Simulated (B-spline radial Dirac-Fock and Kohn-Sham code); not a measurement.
**Form factor and incoherent scattering function of Ba⁹⁺**

System: the Ba⁹⁺ ion in the configuration [Kr] 4d10 5s1.

The run's input, task.json:

```json
{"items": [{
  "Z": 56,
  "q": 9,
  "cfg": [[1, 0, 2], [2, 0, 2], [2, 1, 6], [3, 0, 2], [3, 1, 6], [3, 2, 10], [4, 0, 2], [4, 1, 6], [4, 2, 10], [5, 0, 1]],
  "A": 138,
  "rrms": 4.8378,
  "do": ["scatter"],
  "s": [0.0, 0.09, 0.11, 0.13, 0.16, 0.19, 0.23, 0.27, 0.33, 0.39, 0.47, 0.56, 0.67, 0.81, 0.96, 1.16, 1.38, 1.66, 1.99, 2.38, 2.85, 3.41, 4.09],
  "pz": [0, 0.1, 0.2, 0.3, 0.4, 0.5, 0.6, 0.8, 1.0, 1.2, 1.4, 1.6, 1.8, 2.0, 2.5, 3.0, 4.0, 5.0, 7.0, 10.0, 15.0, 20.0, 30.0, 40.0, 60.0, 100.0],
  "hv_scatter": [2000, 5000, 8047.8, 17479.3, 30000, 50000, 200000, 1000000]
}]}
```

Run with: `python xray_run.py task.json out`

Level of theory: Dirac-Fock orbitals of the configuration average with a finite nucleus; a radial atomic solver. f₀ is the Fourier transform of the spherical electron density, S the Waller-Hartree incoherent function, and s = sin θ/λ. The electron scattering factor follows from the Mott-Bethe formula f_e = 0.023934 Å⁻¹·(Z − f₀)/s².

| s (Å⁻¹) | f₀ | S | f_e (Å) |
| --- | --- | --- | --- |
| 0 | 47.000 | 0.000 | – |
| 0.09 | 46.092 | 0.915 | 29.276 |
| 0.11 | 45.658 | 1.330 | 20.456 |
| 0.13 | 45.150 | 1.800 | 15.366 |
| 0.16 | 44.260 | 2.583 | 10.976 |
| 0.19 | 43.238 | 3.427 | 8.461 |
| 0.23 | 41.712 | 4.602 | 6.464 |
| 0.27 | 40.050 | 5.792 | 5.236 |
| 0.33 | 37.421 | 7.559 | 4.083 |
| 0.39 | 34.763 | 9.281 | 3.342 |
| 0.47 | 31.374 | 11.485 | 2.668 |
| 0.56 | 27.962 | 13.817 | 2.140 |
| 0.67 | 24.506 | 16.459 | 1.679 |
| 0.81 | 21.209 | 19.552 | 1.269 |
| 0.96 | 18.732 | 22.505 | 0.968 |
| 1.16 | 16.385 | 25.726 | 0.705 |
| 1.38 | 14.273 | 28.414 | 0.524 |
| 1.66 | 11.790 | 31.027 | 0.384 |
| 1.99 | 9.266 | 33.467 | 0.282 |
| 2.38 | 7.160 | 35.768 | 0.206 |
| 2.85 | 5.734 | 37.924 | 0.148 |
| 3.41 | 4.843 | 39.867 | 0.105 |
| 4.09 | 4.075 | 41.601 | 0.074 |

f₀ starts at the number of electrons, 47, and has fallen to half at s ≈ 0.71 Å⁻¹. The sum of ⟨r²⟩ over the electrons is 15.55 bohr². For an ion f_e diverges as s goes to zero, because of the net charge.

Values without a named source are computed, but for edge energies of neutral atoms, which are taken from tables.
